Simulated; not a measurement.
Reaction (formal exchange of groups at the Se–Si bond): `N=C(O)[SiH2][SeH]` + `[F][AlH2]` → `[F][AlH][SeH]` + `N=C(O)[SiH3]`

Calculated with an electronic-structure code (gas phase, PBE0-D4/def2-TZVP geometries, no zero-point term in ΔE). CCSD(T)/CBS is the MP2 limit (def2-TZVPP, def2-QZVPP) plus CCSD(T) − MP2 in def2-TZVPP, frozen cores. This one scheme is used for every species. DFT in def2-TZVPP. B3LYP here is the variant with VWN-RPA as its local correlation; programs differ in this. For Se outer-core shells are correlated without core-valence functions, which leaves a few kJ/mol of doubt a bond. Scalar relativity is left out up to krypton. One conformer a species, not always the lowest.

```tsv
level	ΔE (kJ/mol)
r2SCAN-D4	-80.0
PBE0-D4	-76.2
B3LYP-D4	-74.5
B2PLYP	-78.6
PBE	-78.1
r2SCAN	-81.1
B3LYP	-79.9
MP2/CBS(def2)	-75.8
```

(1) What does CCSD(T)/CBS give? (An estimate is asked.)

Largest T1 diagnostic among the species: 0.014.

## Answers

(1) The calculation gave: -77.6 kJ/mol. The listed levels differ from it by -2.4, 1.4, 3.1, -1.0, -0.5, -3.5, -2.3, 1.8 kJ/mol.

In def2-TZVPP, CCSD(T) changes the Hartree–Fock value by +4.8 kJ/mol (the triples alone add +0.9 kJ/mol) and MP2 changes it by +6.6 kJ/mol. The D4 term adds +5.4 kJ/mol with B3LYP and +3.2 kJ/mol with PBE0; it sums over pairs of atoms, weighted by their polarisabilities, and B3LYP, whose exchange is more repulsive, gets the larger term.

CCSD(T)/CBS has its own doubt, a few kJ/mol and more with outer-core shells, so smaller differences from it don't rank the levels.

Wall times of runs on species here (4 to 10 atoms): PBE0-D4/def2-TZVPP single point (4 runs), 0.3 to 4.3 s each; r2SCAN-D4/def2-TZVPP single point (4 runs), 0.75 to 6.5 s each; MP2/def2-QZVPP single point (3 runs), 11 to 34 s each; PBE0-D4/def2-TZVP vibrational analysis (3 runs), 3 to 68 s each. They ran on 2 to 4 threads of various AMD EPYC, Arm Neoverse and Intel Xeon processors (where recorded). Some hosts were shared with other jobs. The program was a development build.
